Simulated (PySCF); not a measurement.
Ga(py)H3 in a uniform electric field

Compound: Ga(py)H3, C5H8GaN.
Structure used (PBE0-D3(BJ)/def2-SVP), in Å, numbered top down from 1:
```xyz
15
C5H8GaN angstrom
Ga    -0.0079    0.0012   -2.6663
N      0.0100   -0.0263   -0.5388
C      1.0270    0.5218    0.1320
C      1.0574    0.5610    1.5210
C     -0.0066    0.0079    2.2286
C     -1.0616   -0.5648    1.5222
C     -1.0130   -0.5620    0.1331
H      1.8363    0.9329   -0.4771
H      1.9061    1.0170    2.0334
H     -0.0127    0.0209    3.3209
H     -1.9142   -1.0121    2.0356
H     -1.8080   -1.0031   -0.4745
H      1.5583    0.0389   -2.9034
H     -0.8105    1.3445   -2.9145
H     -0.7933   -1.3539   -2.9081
```

Level: PBE0/def2-SVPD (PySCF); nuclei fixed, core orbitals frozen in the response. Permanent dipole (0.042, -0.048, 6.667) D (1 au = 2.5417 D). Static polarisability (au):

```
x    96.21  13.61   0.29
y    13.61  77.80  -0.24
z     0.29  -0.24 120.81
```

Only the terms in μ and α are kept: μ(F) = μ + αF and ΔE = −μ·F − ½ F·αF.

**Question.** What do fields of 0.257 V/Å (0.005 au) along the six axis directions do?

**Answer.** 
```json
{"field along": "+x", "induced x (D)": "1.223", "induced y (D)": "0.173", "induced z (D)": "0.004", "total size (D)": "6.791", "−μ·F (kJ/mol)": "-0.217", "−½F·αF (kJ/mol)": "-3.157"}
{"field along": "−x", "induced x (D)": "-1.223", "induced y (D)": "-0.173", "induced z (D)": "-0.004", "total size (D)": "6.771", "−μ·F (kJ/mol)": "+0.217", "−½F·αF (kJ/mol)": "-3.157"}
{"field along": "+y", "induced x (D)": "0.173", "induced y (D)": "0.989", "induced z (D)": "-0.003", "total size (D)": "6.733", "−μ·F (kJ/mol)": "+0.248", "−½F·αF (kJ/mol)": "-2.553"}
{"field along": "−y", "induced x (D)": "-0.173", "induced y (D)": "-0.989", "induced z (D)": "0.003", "total size (D)": "6.751", "−μ·F (kJ/mol)": "-0.248", "−½F·αF (kJ/mol)": "-2.553"}
{"field along": "+z", "induced x (D)": "0.004", "induced y (D)": "-0.003", "induced z (D)": "1.535", "total size (D)": "8.203", "−μ·F (kJ/mol)": "-34.433", "−½F·αF (kJ/mol)": "-3.965"}
{"field along": "−z", "induced x (D)": "-0.004", "induced y (D)": "0.003", "induced z (D)": "-1.535", "total size (D)": "5.132", "−μ·F (kJ/mol)": "+34.433", "−½F·αF (kJ/mol)": "-3.965"}
```

**Question.** For the field (-0.0010, 0.0010, 0.0035) au, what is the induced dipole, and what angle does it make with the field?

**Answer.** αF = (-0.207, 0.161, 1.073) D, at 8.5° to the field. The polarisability along this direction, F·αF/F², is 113.89 au, against a mean of 98.27 au.

**Question.** At what field along the permanent dipole would the induced dipole along it equal the permanent one, in this linear picture?

**Answer.** The polarisability along the dipole is 120.81 au, so F = 2.6231 au / 120.81 au = 0.0217 au = 1.12 V/Å; higher-order terms are ignored.

**Question.** What field makes μF equal to kT at 100 K?

**Answer.** kT = 0.3167 × 10⁻³ Eh, so F = 0.000121 au = 0.621 MV/cm.

**Question.** A unit point charge sits 7 Å away. Estimate the induction energy −αe²/2R⁴ with the mean polarisability, treating the molecule as a point.

**Answer.** R = 13.23 bohr, so the energy is −98.3/(2 × 13.23⁴) Eh = -4.21 kJ/mol. The charge–dipole term at its most favourable orientation, −μe/R², is -39.4 kJ/mol.

Isolated species at its PBE0-D3(BJ)/def2-SVP geometry (one conformer only). The calculation is non-relativistic, for gallium too.

The run behind these numbers computed excited states as well. The run took 3.0 min wall, 2.5 min CPU (grids of density and orbitals included) on Intel Xeon at 2.50 GHz, one thread, shared host, and the process peaked at 0.97 GiB of memory.
